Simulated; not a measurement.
## Molecular dynamics of Cl4GeH

input.yaml

```yaml
crystal:
  periodic: [false, false, false]
  atoms:
    - { symbol: Ge, position_ang: [-0.004914, 1.0e-06, 0.05366] }
    - { symbol: Cl, position_ang: [-0.0145, 2.0e-06, 2.313904] }
    - { symbol: Cl, position_ang: [2.013791, 0.0, -0.6475] }
    - { symbol: Cl, position_ang: [-1.005173, 1.743439, -0.673038] }
    - { symbol: Cl, position_ang: [-1.005173, -1.743439, -0.673035] }
    - { symbol: H, position_ang: [0.018269, -2.0e-06, 4.01811] }
magnetization:
  spin_polarized: true
  initial_magnetization: 1
basis:
  gaussian: { orbitals: def2-SVP }
hamiltonian:
  xc: pbe0
  dispersion: d4
md:
  timestep: 0.5
  n_steps: 200
  ensemble: nve
  temperature: 300.0
  initial_velocities: maxwell_boltzmann
  seed: 9623
```

Launched with:

```bash
$ dft run input.yaml --threads 4 --pin off --max-ram 5120MiB --backend cpu --events-out ev --progress --plain --runs-dir out
```

It starts at the highest image of a converged band, a first-order saddle point between two minima.

Output, in part (step lines, the closing report, with atoms numbered from 0):

```
md step     0: t =     0.00 fs  T =   300.0 K  F+E_penalty+E_count = -106580.78082259 eV  E_kin = 0.155112 eV  conserved = -106580.62571059 eV  (31 SCF iters)
md step     1: t =     0.50 fs  T =   299.9 K  F+E_penalty+E_count = -106580.78078936 eV  E_kin = 0.155080 eV  conserved = -106580.62570983 eV  (27 SCF iters)
md step     2: t =     1.00 fs  T =   299.7 K  F+E_penalty+E_count = -106580.78069082 eV  E_kin = 0.154982 eV  conserved = -106580.62570888 eV  (27 SCF iters)
md step     3: t =     1.50 fs  T =   299.5 K  F+E_penalty+E_count = -106580.78054074 eV  E_kin = 0.154833 eV  conserved = -106580.62570758 eV  (27 SCF iters)
md step     4: t =     2.00 fs  T =   299.1 K  F+E_penalty+E_count = -106580.78035943 eV  E_kin = 0.154653 eV  conserved = -106580.62570649 eV  (27 SCF iters)
md step     5: t =     2.50 fs  T =   298.8 K  F+E_penalty+E_count = -106580.78017149 eV  E_kin = 0.154467 eV  conserved = -106580.62570433 eV  (27 SCF iters)
md step     6: t =     3.00 fs  T =   298.4 K  F+E_penalty+E_count = -106580.78000995 eV  E_kin = 0.154308 eV  conserved = -106580.62570182 eV  (27 SCF iters)
md step     7: t =     3.50 fs  T =   298.3 K  F+E_penalty+E_count = -106580.77991424 eV  E_kin = 0.154215 eV  conserved = -106580.62569924 eV  (29 SCF iters)
[... lines left out ...]
Total energy: -106581.49839370 eV, -3916.7978224341 hartree
Atom 0 at     0.006980     0.093767    -0.277007 Å, force    -0.841688    -0.936497     1.073983 eV/Å
Atom 1 at    -0.094384    -0.171583     3.527367 Å, force     0.200763     0.421896    -1.137351 eV/Å
Atom 2 at     2.018866    -0.020761    -0.909476 Å, force     0.740779     0.053819    -0.498961 eV/Å
Atom 3 at    -0.992238     1.885988    -0.924784 Å, force    -0.123167     0.067325    -0.404769 eV/Å
Atom 4 at    -0.958845    -1.869129    -0.714522 Å, force     0.218476     0.803678    -0.123826 eV/Å
Atom 5 at    -0.292004    -0.584521     4.693920 Å, force    -0.195164    -0.410221     1.090924 eV/Å
Dipole moment:     0.002792     0.009102     0.457398 e Å
```

The steps, from the saved trajectory:

| time (fs) | T (K) | potential energy less start (eV) | conserved less start (meV/atom) |
| --- | --- | --- | --- |
| 0 | 300 | 0.000 | 0.00 |
| 3 | 298 | 0.001 | 0.00 |
| 6 | 303 | -0.001 | 0.00 |
| 9 | 336 | -0.018 | 0.00 |
| 12 | 375 | -0.039 | -0.04 |
| 15 | 297 | 0.002 | 0.02 |
| 18 | 426 | -0.065 | -0.04 |
| 21 | 539 | -0.124 | -0.03 |
| 24 | 540 | -0.124 | 0.02 |
| 27 | 729 | -0.222 | 0.00 |
| 30 | 903 | -0.313 | -0.13 |
| 33 | 928 | -0.324 | 0.01 |
| 36 | 1134 | -0.432 | -0.09 |
| 39 | 1074 | -0.400 | 0.05 |
| 42 | 1327 | -0.532 | -0.19 |
| 45 | 1166 | -0.447 | 0.13 |
| 48 | 1380 | -0.559 | -0.17 |
| 51 | 1198 | -0.464 | 0.07 |
| 54 | 1410 | -0.575 | -0.23 |
| 57 | 1214 | -0.472 | 0.13 |
| 60 | 1389 | -0.564 | -0.14 |
| 63 | 1244 | -0.488 | 0.07 |
| 66 | 1450 | -0.596 | -0.25 |
| 69 | 1347 | -0.542 | 0.00 |
| 72 | 1433 | -0.586 | -0.05 |
| 75 | 1416 | -0.577 | 0.01 |
| 78 | 1507 | -0.625 | -0.14 |
| 81 | 1563 | -0.654 | -0.20 |
| 84 | 1466 | -0.602 | 0.04 |
| 87 | 1585 | -0.665 | -0.10 |
| 90 | 1476 | -0.608 | 0.09 |
| 93 | 1672 | -0.711 | -0.26 |
| 96 | 1469 | -0.604 | 0.09 |
| 99 | 1706 | -0.728 | -0.23 |

The run went to its last step. The conserved energy stayed within 0.27 meV per atom of its start (net change -0.23 meV per atom), so the integration is sound. The kinetic energy rose, since the run started high on the potential surface and went downhill. It ends in pieces (Cl3Ge + ClH), so much of that is their flight and rotation, not heat. A run of 0.1 ps of so small a system gives no equilibrium averages.

Between its relaxed ends the band would form Cl2–H6 and break Ge1–Cl2. These pairs go: Cl2–H6 1.70 → 1.25 Å, Ge1–Cl2 2.26 → 3.81 Å. In the last frame they stand as after the step (other bonds may differ from the relaxed reactants and products). It ends as Cl3Ge + ClH. Pairs count as bonded within 1.25 times the sum of covalent radii (0.12 Å more for H–H).

Last frame:

```xyz
6
Properties=species:S:1:pos:R:3
Ge 0.007 0.094 -0.277
Cl -0.094 -0.172 3.527
Cl 2.019 -0.021 -0.909
Cl -0.992 1.886 -0.925
Cl -0.959 -1.869 -0.715
H -0.292 -0.585 4.694
```

The run took 7.6 min on 4 threads of Intel(R) Xeon(R) Platinum 8223CL CPU @ 3.00GHz (Skylake/Cascade Lake), with other jobs on the host, peak memory 0.46 GiB.
